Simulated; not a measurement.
`C=C(F)[SiH2]S` + `[OH][AlH2]` → `C=C(F)[SiH2][O][AlH2]` + H₂S  (ligand exchange at the Si–S bond)

Gas-phase electronic energies from the program, PBE0-D4/def2-TZVP geometries. CCSD(T)/CBS is the MP2 limit (def2-TZVPP, def2-QZVPP) plus CCSD(T) − MP2 in def2-TZVPP, frozen cores. This one scheme is used for every species. DFT in def2-TZVPP. B3LYP here is the variant with VWN-RPA as its local correlation; programs differ in this. Each species was taken in one conformer, which may not be the lowest. Close contacts that the SMILES don't draw, and that count in the energies: Al···F 2.08 Å in `C=C(F)[SiH2][O][AlH2]`.

```
             level  ΔE (kcal/mol)  difference from CCSD(T)/CBS
            PBE-D4          -13.5                          5.1
         r2SCAN-D4          -17.9                          0.7
           PBE0-D4          -15.1                          3.5
          B3LYP-D4          -17.8                          0.8
           ωB97X-V          -18.2                          0.4
           ωB97M-V          -18.5                          0.1
            B2PLYP          -17.7                          0.9
               PBE          -12.7                          5.9
            r2SCAN          -17.7                          0.9
              PBE0          -14.4                          4.2
             B3LYP          -16.6                          2.0
     HF/def2-TZVPP          -20.2                         -1.6
    MP2/def2-TZVPP          -17.8                          0.8
SCS-MP2/def2-TZVPP          -18.9                         -0.3
   CCSD/def2-TZVPP          -19.4                         -0.8
CCSD(T)/def2-TZVPP          -19.1                         -0.5
     HF/def2-QZVPP          -20.8                         -2.2
    MP2/def2-QZVPP          -17.7                          0.9
SCS-MP2/def2-QZVPP          -18.8                         -0.2
      HF/CBS(def2)          -20.9                         -2.3
     MP2/CBS(def2)          -17.3                          1.3
    CCSD/CBS(def2)          -18.9                         -0.3
       CCSD(T)/CBS          -18.6                            0
```

Largest T1 diagnostic among the species: 0.013.

From PBE to PBE0 (25 % exact exchange), in def2-TZVPP and without D4, ΔE moves by −1.7 kcal/mol. The D4 term adds −1.2 kcal/mol with B3LYP and −0.6 kcal/mol with PBE0; it sums over pairs of atoms, weighted by their polarisabilities, and B3LYP, whose exchange is more repulsive, gets the larger term.

CCSD(T)/CBS has its own doubt, a few kJ/mol and more with outer-core shells, so smaller differences from it don't rank the levels.

Wall times of runs on species here (3 to 12 atoms): PBE-D4/def2-TZVPP single point (4 runs), 0.2 to 3.8 s each on 2 to 4 threads; B3LYP-D4/def2-TZVPP single point (4 runs), 0.25 to 8 s each on 2 to 4 threads; B97M-V/def2-TZVPP single point (3 runs), 0.55 to 2.6 s each on 2 to 4 threads; PBE0-D4/def2-TZVP relaxation (4 runs), 0.6 to 47 s each on 2 to 4 threads; CCSD(T)/def2-QZVPP single point (2 runs), 8 to 30 s each on 2 threads; MP2/def2-QZVPP single point (2 runs), 7 to 45 s each on 4 threads. They ran on AMD EPYC 9R45 or Arm Neoverse V1 (where recorded). Some hosts were shared, so the times are rough. The program was a development build.
